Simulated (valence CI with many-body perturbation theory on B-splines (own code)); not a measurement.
## Sg56+: calculated level list

Computed by relativistic CI+MBPT: four valence electrons over a frozen Dirac-Fock core [Kr] 4d10, a basis of 8 s, 8 p, 9 d, 9 f, 6 g, 3 h, 2 i functions for each j, with the one-electron correlation potential Σ1, the two-electron term Σ2, the three-electron term Σ3, Breit, model QED; selected CI, second order for the rest, scaled by the run's own slope (own B-spline code, finite nucleus).

The last digits are not significant, and no measured levels were compared; by estimate large intervals hold to a few tenths of a per cent, small ones and those within an open d or f shell to about a per cent. Core correlation moves these levels by up to 14000 cm⁻¹, and in measured spectra 5 to 20 % of such shifts remained as error; rates that hang on mixing are uncertain with them. Only levels of the ground parity were solved; by the run's estimate the other parity begins above the list, which can be wrong where configurations are misplaced. The start configuration was taken from a lighter ion of the sequence.

Levels 46 to 64 of 64, with energies above the lowest level, (4f5/2^4) J=4. "Leading %" is the weight of the configuration and term that name the level; weights of strongly mixed levels are sums over their largest components and can fall short. In the jj column 3d3/2^4 stands for four electrons in 3d with j = 3/2. Lifetimes count E1, E2, E3, M1 and M2 decay at the calculated energies, and are blank where another channel may lead or the interval is too uncertain; long ones can be off by a factor of two.

| No. | Configuration | Term | J | E (cm⁻¹) | Leading % | Second component | Lifetime | Leading jj |
| --- | --- | --- | --- | --- | --- | --- | --- | --- |
| 46 | 4f⁴ | ⁵D | 2 | 638690 | 51 | 17 % 4f⁴ ¹D | 2.13 μs | 4f5/2^2 4f7/2^2 (95 %) |
| 47 | 4f⁴ | ³H | 5 | 639710 | 34 | 18 % 4f⁴ ³G |  | 4f5/2^2 4f7/2^2 (90 %) |
| 48 | 4f⁴ | ³G | 4 | 643470 | 52 | 24 % 4f⁴ ³H | 5.03 μs | 4f5/2^2 4f7/2^2 (97 %) |
| 49 | 4f⁴ | ³F | 3 | 645240 | 44 | 33 % 4f⁴ ³G |  | 4f5/2^2 4f7/2^2 (93 %) |
| 50 | 4f⁴ | ⁵D | 3 | 647960 | 27 | 26 % 4f⁴ ³G |  | 4f5/2^2 4f7/2^2 (95 %) |
| 51 | 4f⁴ | ¹L | 8 | 652350 | 53 | 44 % 4f⁴ ³K | 17.5 μs | 4f5/2^2 4f7/2^2 (99 %) |
| 52 | 4f⁴ | ⁵D | 0 | 661900 | 57 | 28 % 4f⁴ ¹S | 1.31 μs | 4f5/2^2 4f7/2^2 (96 %) |
| 53 | 4f⁴ | ³K | 7 | 665190 | 55 | 42 % 4f⁴ ³I |  | 4f5/2^2 4f7/2^2 (99 %) |
| 54 | 4f⁴ | ³H | 5 | 690610 | 42 | 20 % 4f⁴ ³I |  | 4f5/2^2 4f7/2^2 (92 %) |
| 55 | 4f⁴ | ³G | 3 | 694980 | 36 | 25 % 4f⁴ ³D |  | 4f5/2^2 4f7/2^2 (94 %) |
| 56 | 4f⁴ | ¹I | 6 | 695540 | 47 | 30 % 4f⁴ ³I | 18.0 μs | 4f5/2^2 4f7/2^2 (96 %) |
| 57 | 4f⁴ | ³G | 4 | 703950 | 31 | 26 % 4f⁴ ³F | 5.51 μs | 4f5/2^2 4f7/2^2 (94 %) |
| 58 | 4f⁴ | ³P | 2 | 708130 | 34 | 26 % 4f⁴ ³F |  | 4f5/2^2 4f7/2^2 (92 %) |
| 59 | 4f⁴ | ³P | 1 | 722020 | 47 | 38 % 4f⁴ ³D | 2.52 μs | 4f5/2^2 4f7/2^2 (93 %) |
| 60 | 4f⁴ | ³K | 7 | 751410 | 46 | 42 % 4f⁴ ⁵I | 1.10 μs | 4f5/2 4f7/2^3 (97 %) |
| 61 | 4f⁴ | ³H | 4 | 754280 | 39 | 21 % 4f⁴ ¹G | 2.48 μs | 4f5/2^2 4f7/2^2 (83 %) |
| 62 | 4f⁴ | ³F | 2 | 768750 | 50 | 29 % 4f⁴ ³P | 1.85 μs | 4f5/2^2 4f7/2^2 (82 %) |
| 63 | 4f⁴ | ⁵I | 8 | 769090 | 47 | 24 % 4f⁴ ¹L | 1.56 μs | 4f5/2 4f7/2^3 (95 %) |
| 64 | 4f⁴ | ³H | 6 | 781760 | 62 | 13 % 4f⁴ ⁵G |  | 4f5/2^2 4f7/2^2 (78 %) |

Where two levels of one J and parity lie close, their mixing, g and order are uncertain.

Run time: the run behind this needed 4.4 min of wall time on one thread of Intel Xeon at 2.3 GHz. The host was shared with other jobs.
